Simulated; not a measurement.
Cost and result up the ladder for (Me2Ga-mu-TeMe)2 (C6H18Ga2Te2) (28 atoms). Charge 0, multiplicity 1. Geometry: PBE0-D4/def2-SVP.

```
atom    x (Å)    y (Å)    z (Å)
 Ga1  -1.7842   0.5228   0.2277
  C2  -2.4235  -0.0648   2.0042
  C3  -2.8027   1.5329  -1.1315
 Te4   0.5395   1.9144   0.5545
  C5   1.2858   0.8692   2.2987
 Ga6   1.3027   0.1066  -1.3408
  C7   2.9557  -0.7897  -0.7291
  C8   1.0109   1.0169  -3.0703
 Te9  -0.7619  -1.6478  -1.0613
 C10   0.0116  -2.6109   0.7147
 H11  -3.3423  -0.6614   1.8867
 H12  -1.6871  -0.6843   2.5378
 H13  -2.6592   0.8078   2.6342
 H14  -3.1381   2.4973  -0.7182
 H15  -2.2005   1.7379  -2.0296
 H16  -3.6941   0.9647  -1.4412
 H17   1.7184   1.6166   2.9751
 H18   0.4559   0.3534   2.7959
 H19   2.0581   0.1545   1.9906
 H20   3.2576  -1.5503  -1.4669
 H21   3.7751  -0.0591  -0.6347
 H22   2.8319  -1.2938   0.2412
 H23  -0.0072   1.4266  -3.1542
 H24   1.7241   1.8479  -3.1906
 H25   1.1640   0.3114  -3.9024
 H26  -0.8177  -3.1192   1.2212
 H27   0.7722  -3.3395   0.4092
 H28   0.4552  -1.8603   1.3791
```

The program on 4 threads of Arm Neoverse V2 on a shared host. Times are rough, and most runs start from the orbitals of an earlier one. PBE0-D4/def2-TZVP serves as the yardstick here, not as an exact answer. Differences are given only for rows in sets of like size (and for xTB, whose basis is part of the method), since another set adds its own error. Binding counts from free atoms at the same level (Ga doublet, C triplet, Te triplet, H doublet; other spins of the atoms weren't run), without zero-point energy or a counterpoise term.

In the def2 sets Te takes a core potential; there is no spin–orbit coupling. Correlated methods freeze 32 core orbitals; core or outer-core shells of Ga, Te are correlated, in sets that lack core-valence functions. The rows differ in basis, and correlated rows in double-zeta sets carry the largest basis error.

Correlated methods converge slowly with the basis, most of all in double-zeta sets.

```tsv
level	functions	binding energy per atom (eV)	difference from PBE0-D4/def2-TZVP (eV)
r2SCAN-D4/def2-TZVP (with forces)	490	3.64	-0.01
PBE-D4/def2-TZVP	490	3.68	0.03
PBE0-D4/def2-TZVP	490	3.65	0.00
PBE-D4/def2-SVP	290	3.69	–
PBE0-D4/def2-SVP	290	3.66	–
MP2/def2-SVP	290	3.48	–
```

(1) Estimate how long each takes.

Results:

(1) PBE-D4/def2-SVP 7.5 s; PBE-D4/def2-TZVP 15 s; PBE0-D4/def2-SVP 15 s; MP2/def2-SVP 21 s; r2SCAN-D4/def2-TZVP (with forces) 33 s; PBE0-D4/def2-TZVP 39 s. On shared hardware such times vary by a factor of up to 3.
